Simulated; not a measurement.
The numbers below are computed, except where a source is named.
All-electron atom: the americium ion Am42+ in [Kr] 4d10 4f7. Level of theory: scalar-relativistic Kohn-Sham, LDA (Slater exchange, VWN5 correlation), spin-polarised, spherical densities, finite nucleus; open shells are filled with parallel spins first (spin-orbit coupling, left out, can overturn this in heavy ions); Fermi nuclear charge, rms radius 5.9048 fm (a radial shooting solver on a logarithmic mesh with Libxc functionals).

Normalised radial functions P(r) = r R(r), r in bohr:

r,4s down,4d up,4d down
0.001088,0.3552,0.0001,0.0001
0.001384,0.4075,0.0002,0.0002
0.001759,0.4623,0.0003,0.0003
0.002236,0.5170,0.0006,0.0006
0.002842,0.5672,0.0012,0.0012
0.003613,0.6062,0.0022,0.0022
0.004593,0.6246,0.0041,0.0041
0.005839,0.6100,0.0076,0.0076
0.007423,0.5473,0.0142,0.0141
0.009437,0.4212,0.0260,0.0260
0.012,0.2199,0.0473,0.0471
0.01525,-0.0562,0.0843,0.0840
0.01939,-0.3836,0.1468,0.1463
0.02484,-0.7120,0.2518,0.2509
0.03158,-0.9153,0.4067,0.4052
0.04015,-0.8767,0.6215,0.6193
0.05104,-0.4983,0.8828,0.8795
0.06489,0.1934,1.1351,1.1305
0.08249,0.9557,1.2650,1.2594
0.1049,1.3484,1.1155,1.1094
0.1333,0.9630,0.5613,0.5560
0.1695,-0.1971,-0.3603,-0.3626
0.2154,-1.5283,-1.3548,-1.3529
0.2739,-2.2008,-1.9668,-1.9631
0.3482,-1.8944,-1.9020,-1.9017
0.4426,-1.0668,-1.2988,-1.3032
0.5626,-0.3830,-0.6088,-0.6142
0.7153,-0.0809,-0.1820,-0.1851
0.9093,-0.0089,-0.0312,-0.0320

4s down: eigenvalue -3110.5 eV, 3 radial nodes at r = 0.0146, 0.0611, 0.164 bohr, <r> = 0.294 bohr, 90 % of the charge inside 0.419 bohr. 4d up: eigenvalue -2351.9 eV, 1 radial node at r = 0.155 bohr, <r> = 0.317 bohr, 90 % of the charge inside 0.464 bohr. 4d down: eigenvalue -2337.6 eV, 1 radial node at r = 0.155 bohr, <r> = 0.318 bohr, 90 % of the charge inside 0.465 bohr.

Cost: the run behind this needed 0.19 s of wall time on one thread (processor not recorded).
